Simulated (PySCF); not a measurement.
Computed structure and properties of Ra(OH)2

System: Ra(OH)2 (singlet); start: displaced along the imaginary mode (C2v). Method: PySCF 2.14.0, RKS B3LYP, Ra CRENBL with ECP78, O def2-SVP, H def2-SVP; non-relativistic Hamiltonian with scalar-relativistic core potentials where named; density fitting; no spin-orbit coupling.

Input of the relaxation:

```python
mol = gto.M(atom='''
Ra     0.00349    -0.02090     0.00142
O     -0.02209     0.29646     2.40816
H     -0.04111     0.47561     3.36151
O     -0.02209    -0.03207    -2.42613
H     -0.04111     0.01645    -3.39494''',
    basis={'Ra': 'CRENBL', 'O': 'def2-SVP', 'H': 'def2-SVP'},
    ecp={'Ra': 'CRENBL'},
    charge=0, spin=0)
mf = dft.RKS(mol, xc='B3LYP')
mf.grids.atom_grid = (50, 194)
mf = mf.density_fit()  # fitting sets: Ra AutoAux, O def2-universal-JKFIT, H def2-universal-JKFIT
mf.conv_tol = 1e-08; mf.max_cycle = 55
mf.kernel(dm0)  # dm0: converged density of the start geometry
# quasi-Newton relaxation in Cartesian coordinates to a largest gradient under 0.00045 Eh/bohr, steps kept in the point group
```

Run from Python with OMP_NUM_THREADS=2; the lines above give its settings. Where DIIS fails, smearing, a level shift and second-order steps follow.
It took 31 s on 2 threads of Arm Neoverse V2, on a shared host, from the converged density of the start.

Course of the relaxation:

```
step  energy above end (eV)  largest force component within the symmetry (eV/Å)
   0                 0.3303                                               0.368
   1                 0.3236                                               0.166
   2                 0.3129                                               0.316
   3                 0.2413                                               1.109
   4                 0.1575                                               1.238
   5                 0.1531                                               1.405
   6                 0.1056                                               0.620
   7                 0.0961                                               0.491
  18                 0.0023                                               0.041
  19                 0.0017                                               0.042
  20                 0.0010                                               0.041
  21                 0.0004                                               0.037
  22                 0.0000                                               0.026
  23                 0.0000                                               0.004
```
(The steps between are left out.)

Relaxed geometry (C2v):

```xyz
5

Ra    0.2008   -1.2018    0.0817
O    -0.0180    0.2401    1.9414
H    -0.1439    1.0330    2.4718
O    -0.0180   -0.0248   -1.9561
H    -0.1439    0.6891   -2.5889
```

| contact | Å |
| --- | --- |
| Ra1–O2 (OH) | 2.363 |
| Ra1–O4 (OH) | 2.363 |

On the finer grid (75, 302):

* HOMO: -5.76 eV
* LUMO: -1.54 eV
* Dipole about the centre of mass: 4.70 D
* Set of Mulliken populations of Ra1 outside the core potential: s 2.08, p 6.13, d 0.77
* D3(BJ) dispersion energy (not in the energies): -0.108 eV

| atom | Mulliken (e) | Löwdin (e) | spin (e) |
| --- | --- | --- | --- |
| Ra1 | 1.01 | 0.84 | 0.00 |
| O2 | -0.65 | -0.47 | 0.00 |
| H3 | 0.14 | 0.05 | 0.00 |
| O4 | -0.65 | -0.47 | 0.00 |
| H5 | 0.14 | 0.05 | 0.00 |

A rough frequency check found all modes real, so this is a minimum.

Taking off one OH (charge -1, singlet; the rest: singlet) in vacuum, both parts rigid, costs 8.99 eV; the small basis without counterpoise inflates it. Most of it is the attraction of opposite charges; other ways to part are cheaper, and one spin state was tried for the rest.

Rigid scan of OH along the line from its metal:

distance to O2 (Å), energy (eV) and a bar:
```
     2.06      0.813 ########
     2.16      0.317 ###
     2.26      0.069 #
     2.36      0.000 
     2.46      0.053 #
     2.56      0.191 ##
     2.76      0.606 ######
     3.06      1.341 #############
     3.46      2.248 ######################
     3.96      3.087 ##############################
```

One start shape was tried, so this needn't be the lowest isomer.
